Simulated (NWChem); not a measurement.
Species: InNH4F2; SMILES of its parts N.[F][InH][F]

```xyz
8

In    -0.3265    -0.2688     0.0000
H     -1.0839    -1.7947     0.0000
F     -0.2055     0.8976     1.5952
F     -0.2055     0.8976    -1.5952
N      1.9804    -0.1551     0.0000
H      2.1497     0.4209    -0.8274
H      2.6214    -0.9462     0.0000
H      2.1497     0.4209     0.8274
```
Atoms are numbered in this order, from 1.

Computed with NWChem. Medium grid unless said otherwise, to which SCAN and Minnesota functionals are sensitive. Coordinates come from a PBE0/def2-SVP optimisation. def2 effective core potentials on In; no spin-orbit coupling. Total energies of different functionals are on different scales.

| level | energy (Ha) | highest occupied level (eV) | orbital gap (eV) | dipole (D) |
|---|---|---|---|---|
| B3LYP/def2-SVP | -446.9150 | -8.35 | 7.78 | 5.28 |
| PBE/def2-SVP | -446.5852 | -6.85 | 5.69 | 5.17 |
| B3PW91/def2-SVP | -446.8585 | -8.37 | 7.96 | 5.31 |
| BP86/def2-SVP | -446.9596 | -6.96 | 5.75 | 5.19 |
| M05-2X/def2-SVP | -446.7499 | -10.26 | 11.07 | 5.44 |
| MN15/def2-SVP | -446.1803 | -9.38 | 9.79 | 5.31 |
| TPSS/def2-SVP | -446.7888 | -7.01 | 6.01 | 5.18 |
| Hartree-Fock/def2-SVP | -444.7366 | -12.42 | 14.93 | 5.54 |
| MN15-L/def2-SVP | -445.9272 | -7.62 | 6.86 | 5.24 |
| M06-2X/def2-SVP | -446.6824 | -10.13 | 10.68 | 5.40 |
| PBE0/def2-SVP | -446.5914 | -8.65 | 8.43 | 5.32 |
